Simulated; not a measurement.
Q: The actinium ion Ac4+, 85 electrons, occupied as [Hg] 6p4 6d1 (not the ground configuration). Method: Dirac Kohn-Sham, exchange-only LDA, spin-unpolarised, spherical densities, finite nucleus; open shells are shared between the two j in proportion to 2j + 1; Fermi nuclear charge, rms radius 5.6697 fm; computed with a radial shooting solver on a logarithmic mesh with Libxc functionals. Some entries of the table are withheld. Estimate them.

orbital     occ.  eigenvalue (eV)  r(max) (bohr)  <r^2> (bohr^2)
1s1/2          2        -106712.8       0.008624       0.0002878
2s1/2          2        -19711.97        0.05108        0.004262
2p1/2          2              (1)        0.03672        0.002953
2p3/2          4              (2)        0.04528        0.004122
3s1/2          2        -4941.369         0.1440         0.02756
3p1/2          2        -4617.917            (3)         0.02482
3p3/2          4        -3876.909            (4)         0.03100
3d3/2          4        -3350.259         0.1160         0.02336
3d5/2          6        -3197.229         0.1206         0.02501
4s1/2          2        -1253.660         0.3211          0.1290
4p1/2          2        -1108.819         0.3172             (5)
4p3/2          4        -918.7404         0.3510             (6)
4d3/2          4        -683.9883         0.3394          0.1589
4d5/2          6        -648.7335         0.3492          0.1682
4f5/2          6        -340.7786         0.2995          0.1666
4f7/2          8        -331.8980         0.3039          0.1714
5s1/2          2        -297.4090         0.6748          0.5710
5p1/2          2        -242.6041         0.6969             (7)
5p3/2          4        -199.5982         0.7696             (8)
5d3/2          4        -119.2871         0.8435           1.008
5d5/2          6        -113.0358         0.8683           1.071
6s1/2          2         -74.6348          1.448           2.717
6p1/2    1.33333         -58.6095          1.579           3.331
6p3/2    2.66667         -50.8405          1.755           4.091
6d3/2        0.4         -31.0015          2.225           6.874
6d5/2        0.6         -30.1432          2.288           7.235

A: 
(1) 2p1/2 eigenvalue (eV): -19009.54
(2) 2p3/2 eigenvalue (eV): -15763.48
(3) 3p1/2 r(max) (bohr): 0.1334
(4) 3p3/2 r(max) (bohr): 0.1505
(5) 4p1/2 <r^2> (bohr^2): 0.1292
(6) 4p3/2 <r^2> (bohr^2): 0.1578
(7) 5p1/2 <r^2> (bohr^2): 0.6269
(8) 5p3/2 <r^2> (bohr^2): 0.7685

Run time: the calculation behind this took 0.2 s on one thread (processor not recorded).
